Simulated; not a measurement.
Reaction (redistribution): `CN[SiH](F)OC` + `N[SiH2]C=O` → `CO[SiH](N)F` + `CN[SiH2]C=O`

Program: an electronic-structure code. Geometries: PBE0-D4/def2-TZVP. ΔE: electronic, gas phase. CBS: MP2 limit from def2 TZ/QZ plus the TZ coupled-cluster correction, frozen cores. DFT in def2-TZVPP. Each species was taken in one conformer, which may not be the lowest.

`CN[SiH](F)OC`:

```xyz
14

C     1.283    1.192    0.797
N     0.177    1.256   -0.133
Si   -1.276    0.394    0.009
F    -2.063    0.721   -1.342
O    -1.005   -1.197    0.200
C    -0.152   -1.984   -0.604
H     1.168    0.319    1.445
H     2.240    1.081    0.278
H     1.347    2.073    1.445
H     0.226    2.014   -0.794
H    -2.163    0.742    1.134
H    -0.705   -2.400   -1.450
H     0.231   -2.807    0.002
H     0.692   -1.403   -0.987
```

`N[SiH2]C=O`:

Cartesian coordinates in Å:
```
N -1.052 0.713 0.728
Si 0.456 0.566 -0.040
C 0.430 -1.233 -0.718
O -0.491 -1.973 -0.463
H -1.328 1.459 1.340
H -1.600 -0.126 0.842
H 1.657 0.702 0.837
H 0.657 1.505 -1.179
H 1.270 -1.611 -1.347
```

`CO[SiH](N)F`:

Z-matrix (Å, degrees):
```
C
O 1 1.411
H 1 1.091 2 108.1
H 1 1.094 2 111.6 3 -119.6
H 1 1.095 2 111.1 3 118.9
Si 2 1.626 1 125.0 3 170.1
F 6 1.604 2 106.8 1 -41.8
N 6 1.685 2 106.6 1 -164.8
H 6 1.478 2 114.6 1 73.5
H 8 1.005 6 122.1 2 -160.8
H 8 1.006 6 122.4 2 38.9
```

`CN[SiH2]C=O`:

Z-matrix (Å, degrees):
```
C
N 1 1.451
H 1 1.095 2 113.1
H 1 1.094 2 110.8 3 -122.3
H 1 1.093 2 109.4 3 119.9
Si 2 1.703 1 123.2 3 -86.8
H 2 1.007 1 113.6 3 66.4
C 6 1.928 2 114.4 1 65.1
H 6 1.488 2 109.4 1 -175.1
H 6 1.490 2 110.4 1 -53.2
O 8 1.207 6 122.3 2 2.0
H 8 1.121 6 118.9 2 -177.6
```

```csv
level,ΔE (kcal/mol),difference from CCSD(T)/CBS
PBE-D4,0.2,0.2
PBE0-D4,0.2,0.2
ωB97X-V,0.1,0.1
B2PLYP,-0.3,-0.3
r2SCAN,0.2,0.2
HF/def2-TZVPP,-0.7,-0.7
HF/def2-QZVPP,-0.7,-0.7
SCS-MP2/def2-QZVPP,-0.2,-0.2
HF/CBS(def2),-0.8,-0.8
MP2/CBS(def2),0.0,0.0
CCSD(T)/CBS,0.0,0
```

Largest T1 diagnostic among the species: 0.014.

CCSD(T)/CBS has its own doubt, a few kJ/mol and more with outer-core shells, so smaller differences from it don't rank the levels.

Wall-clock times of runs on species here (9 to 14 atoms): PBE0-D4/def2-TZVPP single point (4 runs), 1.5 to 2.8 s each on 2 to 4 threads, plus one NVIDIA H100 GPU for one of the runs; wB97X-V/def2-TZVPP single point (4 runs), 2.9 to 8.5 s each on 2 to 4 threads, plus one NVIDIA H100 GPU for one of the runs; PBE0-D4/def2-TZVP relaxation (4 runs), 30 to 41 s each on 2 to 4 threads, plus one NVIDIA H100 GPU for one of the runs; PBE0-D4/def2-TZVP vibrational analysis (2 runs), 87 s to 1.9 min each on 2 to 4 threads. They ran on various AMD EPYC and Arm Neoverse processors (where recorded). Some hosts and some GPUs were shared with other jobs. The program was a development build.
